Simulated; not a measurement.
The rhodium ion Rh4+, configuration [Kr] 4d4.5 5p0.5 (fractional occupations, a model configuration).

Method: Dirac Kohn-Sham, LDA (Slater exchange, Perdew-Wang correlation), spin-unpolarised, spherical densities, finite nucleus; open shells fill j = l - 1/2 first; Fermi nuclear charge, rms radius 4.4945 fm; computed with a radial shooting solver on a logarithmic mesh with Libxc functionals.

Energy parts (hartree):
| part | energy |
|---|---|
| total | -4776.01358 |
| kinetic | 4978.08957 |
| electron-nucleus | -11482.05829 |
| Hartree | 1860.11755 |
| exchange-correlation | -132.16242 |

Orbitals (lengths in bohr, moments of r in powers of bohr; <r^-3> diverges for s and p1/2; r(max) is where P^2 peaks):
\begin{tabular}{lrrrrrr}
orbital & occ. & eigenvalue (hartree) & r(max) & <r^4> & <r^-3> & <r> \\ \hline
1s1/2 & 2 & -847.1967 & 0.02120 & 5.385e-06 & - & 0.03266 \\
2s1/2 & 2 & -124.6674 & 0.1201 & 0.0009712 & - & 0.1417 \\
2p1/2 & 2 & -115.6597 & 0.09295 & 0.0006363 & - & 0.1204 \\
2p3/2 & 4 & -110.3541 & 0.09704 & 0.0007246 & 3017 & 0.1252 \\
3s1/2 & 2 & -24.00225 & 0.3520 & 0.04725 & - & 0.3910 \\
3p1/2 & 2 & -20.47392 & 0.3383 & 0.04744 & - & 0.3834 \\
3p3/2 & 4 & -19.55976 & 0.3481 & 0.05272 & 527.7 & 0.3942 \\
3d3/2 & 4 & -13.29009 & 0.2892 & 0.04990 & 79.75 & 0.3683 \\
3d5/2 & 6 & -13.10945 & 0.2920 & 0.05161 & 75.47 & 0.3717 \\
4s1/2 & 2 & -5.07193 & 0.8753 & 1.633 & - & 0.9630 \\
4p1/2 & 2 & -3.97230 & 0.9169 & 2.233 & - & 1.028 \\
4p3/2 & 4 & -3.81739 & 0.9407 & 2.475 & 89.66 & 1.056 \\
4d3/2 & 4 & -2.11754 & 1.078 & 6.279 & 9.254 & 1.286 \\
4d5/2 & 0.5 & -2.09700 & 1.087 & 6.480 & 8.722 & 1.297 \\
4f5/2 & 0 & -0.72934 & 2.283 & 126.3 & 0.2442 & 2.685 \\
4f7/2 & 0 & -0.72901 & 2.285 & 126.7 & 0.2425 & 2.688 \\
5s1/2 & 0 & -1.55652 & 2.097 & 46.44 & - & 2.265 \\
5p1/2 & 0.5 & -1.26742 & 2.336 & 73.22 & - & 2.531 \\
5p3/2 & 0 & -1.24003 & 2.389 & 79.03 & 16.00 & 2.582 \\
5d3/2 & 0 & -0.82388 & 3.103 & 220.5 & 1.716 & 3.319 \\
5d5/2 & 0 & -0.82004 & 3.120 & 224.5 & 1.633 & 3.335 \\
6p1/2 & 0 & -0.62651 & 4.760 & 892.1 & - & 4.787 \\
6p3/2 & 0 & -0.61663 & 4.838 & 945.8 & 5.797 & 4.859 \\
\end{tabular}

The highest occupied level is 5p1/2 at -34.488 eV. The configuration is held as typed, so some empty levels lie below it. Summed over all electrons, <r^2> = 25.09 bohr^2, which gives a Langevin (diamagnetic) susceptibility term of -19.9 x 10^-6 cm^3/mol.

Time and hardware: the run behind this took 0.13 s on one thread (processor not recorded).
